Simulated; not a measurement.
A nudged elastic band was laid between two geometries of C₂H₈O₂Si (13 atoms, charge 0, multiplicity 1).

Computed with RKS PBE-D4/cc-pVDZ.

```
movable images  : 7
climbing image  : yes
spring          : 5.0 eV/Å²
optimiser       : quadratic models (default)
start path      : through a guess of the saddle point
force threshold : 0.05 eV/Å
iteration limit : 60
end points      : relaxed
```

First end point:

```xyz
13
Properties=species:S:1:pos:R:3
O -1.171 1.242 0.119
C -0.955 0.042 0.892
C 0.528 -0.310 0.800
Si 1.096 -0.564 -1.007
O 0.701 0.818 -1.916
H -2.133 1.408 0.095
H -1.264 0.212 1.950
H -1.571 -0.801 0.495
H 0.724 -1.238 1.379
H 1.134 0.498 1.264
H 0.402 -1.807 -1.535
H 2.589 -0.770 -1.078
H -0.060 1.234 -1.441
```

Last end point:

```xyz
13
Properties=species:S:1:pos:R:3
O -1.149 1.028 -0.060
C -0.889 0.029 0.982
C 0.585 -0.325 0.904
Si 1.066 -1.300 -0.747
O 0.614 0.398 -1.856
H -2.116 1.110 -0.171
H -1.184 0.474 1.960
H -1.519 -0.873 0.798
H 0.825 -1.021 1.740
H 1.195 0.589 1.075
H 0.173 0.031 -2.649
H 2.572 -0.933 -0.680
H -0.152 0.757 -1.280
```

Q: What changes between the two ends?

A: Bonds broken: Si4–H11. Bonds formed: O5–H11.

Q: Give the energies along the band, and the barrier.

A: The forces met the threshold. The highest image is number 4 of 0 to 8, 2.69 eV above the first end and 0.87 eV above the last; the last end lies 1.83 eV above the first. Neighbouring images differ by up to 1.3 eV, so the band resolves the path poorly. A vibrational analysis at the climbing image gives one clearly imaginary mode, 1259i cm⁻¹: a first-order saddle point. The orbitals stay closed-shell, which can raise the energy where a bond breaks towards radicals; this wasn't checked here.

```csv
image,path coordinate (Å),energy (eV),Si4–H11 (Å),O5–H11 (Å)
0,0.00,0.00,1.52,2.67
1,0.48,0.01,1.52,2.64
2,0.95,0.39,1.51,2.33
3,1.43,1.66,1.51,1.85
4,1.90,2.69,1.62,1.35
5,2.25,2.20,1.89,1.04
6,2.61,1.91,2.24,0.98
7,2.96,1.83,2.46,0.98
8,3.31,1.83,2.49,0.98
```

Q: What is the geometry of the highest image?

A: 
```xyz
13
Properties=species:S:1:pos:R:3:forces:R:3
O -1.126 1.160 0.048 0.00 -0.01 0.00
C -0.933 0.023 0.923 0.00 -0.01 0.00
C 0.549 -0.338 0.886 -0.02 -0.01 0.00
Si 1.130 -0.954 -0.847 0.00 0.02 0.00
O 0.644 0.560 -1.970 0.01 -0.01 0.01
H -2.088 1.312 -0.034 0.00 0.00 0.00
H -1.262 0.289 1.955 0.00 0.00 -0.01
H -1.549 -0.844 0.581 0.01 0.01 0.01
H 0.750 -1.138 1.632 0.00 0.00 0.00
H 1.154 0.545 1.189 0.00 0.00 0.00
H 0.185 -0.699 -2.136 0.00 0.00 -0.01
H 2.656 -0.905 -0.800 0.00 -0.01 0.00
H -0.089 0.955 -1.413 0.00 0.00 0.00
```

The run took 2.8 min on 2 threads of Arm Neoverse V2, with other jobs on the host, peak memory 0.16 GiB.
